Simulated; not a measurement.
One change: `COCC=S` becomes `S=C[CH2][GeH3]`.

PBE0-D4/def2-TZVP geometries, multiplicity 1. Each molecule was computed in one conformer, which needn't be the lowest.

Scalar relativity is left out up to krypton.

```csv
property,`COCC=S`
HOMO energy (PBE/def2-TZVPP) / eV,-5.36
HOMO energy (ωB97M-V/def2-TZVPP) / eV,-8.83
zero-point energy (PBE0-D4/def2-TZVP) / kJ/mol,228.9
HOMO energy (B3LYP/def2-TZVPP) / eV,-6.38
HOMO–LUMO gap (PBE0/def2-TZVPP) / eV,4.24
LUMO energy (B3LYP/def2-TZVPP) / eV,-2.57
```

**Question.** Give the same properties after the change, and the shifts. (An estimate is asked.)

**Answer.** The calculation gave: 
```tsv
property	`S=C[CH2][GeH3]`	shift
HOMO energy (PBE/def2-TZVPP) / eV	-5.16	0.20
HOMO energy (ωB97M-V/def2-TZVPP) / eV	-8.61	0.22
zero-point energy (PBE0-D4/def2-TZVP) / kJ/mol	177.9	-51.0
HOMO energy (B3LYP/def2-TZVPP) / eV	-6.15	0.23
HOMO–LUMO gap (PBE0/def2-TZVPP) / eV	4.30	0.06
LUMO energy (B3LYP/def2-TZVPP) / eV	-2.28	0.29
```

With PBE0 the HOMO rises by 0.22 eV and the LUMO rises by 0.28 eV, so the gap widens by about 0.06 eV. PBE moves the HOMO by 0.20 eV and ωB97M-V by 0.22 eV. The zero-point energy changes by -51.0 kJ/mol with -3 modes.

B3LYP here is the variant with VWN-RPA as its local correlation; programs differ in this.

Positive LUMOs are unbound, so they and the gaps depend on the basis.

Wall-clock times of runs on species here (10 to 11 atoms): PBE0-D4/def2-TZVPP single point (2 runs), 3.6 to 5.5 s each; B97M-V/def2-TZVPP single point (2 runs), 5.5 to 11 s each; PBE0-D4/def2-TZVP relaxation (2 runs), 26 to 41 s each; PBE0-D4/def2-TZVP vibrational analysis (2 runs), 2 to 2.9 min each. They ran on 4 threads of Arm Neoverse N1 (where recorded). Some hosts were shared with other jobs. The program was a development build.
